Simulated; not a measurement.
Program: an electronic-structure code. Geometries: PBE0-D4/def2-TZVP. ΔE: electronic, gas phase. CCSD(T)/CBS is the MP2 limit (def2-TZVPP, def2-QZVPP) plus CCSD(T) − MP2 in def2-TZVPP, frozen cores. This one scheme is used for every species. DFT in def2-TZVPP. HSE06 is defined as in plane-wave codes. Each species was taken in one conformer, which may not be the lowest.

`O=CB(F)[SiH3]` + NH₃ → `NB(F)[SiH3]` + `C=O`  (ligand exchange at a B–C bond)

Question: Is it downhill or uphill in electronic energy at CCSD(T)/CBS, and by how much? (Best estimate.)

Answer: Computed: Downhill: ΔE = -1.48 eV.

Question: What do these levels give: LDA (SPW92), B97M-V, r2SCANh-D4, r2SCAN0-D4, HSE06-D4, revPBE, BLYP, r2SCAN0, MP2/def2-SVP, SCS-MP2/def2-TZVPP, HF/CBS(def2), CCSD/CBS(def2)? (Best estimate.)

Answer: The calculation gave: LDA (SPW92) -1.60, B97M-V -1.54, r2SCANh-D4 -1.56, r2SCAN0-D4 -1.57, HSE06-D4 -1.53, revPBE -1.48, BLYP -1.52, r2SCAN0 -1.57, MP2/def2-SVP -1.66, SCS-MP2/def2-TZVPP -1.52, HF/CBS(def2) -1.56, CCSD/CBS(def2) -1.49 eV.

Question: What do rigid-rotor, harmonic-oscillator terms from PBE0-D4/def2-TZVP frequencies (298.15 K, 1 bar) make of the CCSD(T)/CBS value? (Best estimate.)

Answer: the program gave: ΔZPE = +0.04 eV, ΔH = -1.46 eV, ΔS = -11 J/(mol·K), ΔG = -1.43 eV. Modes under 50 cm⁻¹ make the entropy rough.

Largest T1 diagnostic among the species: 0.015.

Leaving LDA and LC-ωPBE aside and taking each functional with its dispersion term where it has one, the values, not all of them listed here, spread over 0.09 eV, from r2SCAN0-D4 to revPBE-D4. LDA lies −0.09 eV from PBE without D4. At CCSD(T), def2-SVP lies −0.14 eV from the extrapolated value and def2-TZVPP −0.02 eV. From BLYP to BHLYP (50 % exact exchange), in def2-TZVPP and without D4, ΔE moves by −0.06 eV.

Wall-clock times of runs on species here (4 to 9 atoms): HSE06-D4/def2-TZVPP single point, 0.45 s; CCSD(T)/def2-SVP single point (4 runs), 0.3 to 9.5 s each; LC-wPBE/def2-TZVPP single point (3 runs), 0.75 to 6 s each; B97M-V/def2-TZVPP single point (4 runs), 1.1 to 13 s each; PBE0-D4/def2-TZVP relaxation (4 runs), 2.4 s to 7.2 min each; PBE0-D4/def2-TZVP vibrational analysis (4 runs), 4 s to 3.7 min each. They ran on 2 threads of various AMD EPYC, Arm Neoverse and Intel Xeon processors (where recorded). Some hosts were shared with other jobs. The program was a development build.
